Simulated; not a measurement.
C₂H₅ClGeSi (`Cl[SiH2]C#[C][GeH3]`). Total charge 0; spin multiplicity 1.

```json
{"atom": "Cl1", "x (Å)": "2.2238", "y (Å)": "-2.8622", "z (Å)": "-0.3255"}
{"atom": "Si2", "x (Å)": "0.7169", "y (Å)": "-2.1550", "z (Å)": "0.8724"}
{"atom": "C3", "x (Å)": "0.1531", "y (Å)": "-0.5452", "z (Å)": "0.2534"}
{"atom": "C4", "x (Å)": "-0.2281", "y (Å)": "0.5315", "z (Å)": "-0.1561"}
{"atom": "Ge5", "x (Å)": "-0.8176", "y (Å)": "2.2213", "z (Å)": "-0.8077"}
{"atom": "H6", "x (Å)": "1.2476", "y (Å)": "-2.0077", "z (Å)": "2.2445"}
{"atom": "H7", "x (Å)": "-0.3976", "y (Å)": "-3.1259", "z (Å)": "0.8348"}
{"atom": "H8", "x (Å)": "-2.1742", "y (Å)": "2.0274", "z (Å)": "-1.4928"}
{"atom": "H9", "x (Å)": "-0.9471", "y (Å)": "3.1772", "z (Å)": "0.3826"}
{"atom": "H10", "x (Å)": "0.2232", "y (Å)": "2.7387", "z (Å)": "-1.8055"}
```

Question: List the harmonic frequencies (cm⁻¹, unscaled) at PBE0-D4/def2-TZVP. (An estimate is asked.)

Answer: the program gave: 7, 54, 98, 183, 294, 315, 385, 555, 607, 620, 622, 722, 765, 841, 871, 877, 878, 947, 2181, 2183, 2185, 2241, 2259, 2264.

Wall-clock times of runs on this molecule (10 atoms): PBE0-D4/def2-TZVP relaxation, 30 s; PBE0-D4/def2-TZVP vibrational analysis, 3.3 min. They ran on 4 threads of Arm Neoverse V1. The hosts were shared with other jobs. The program was a development build.
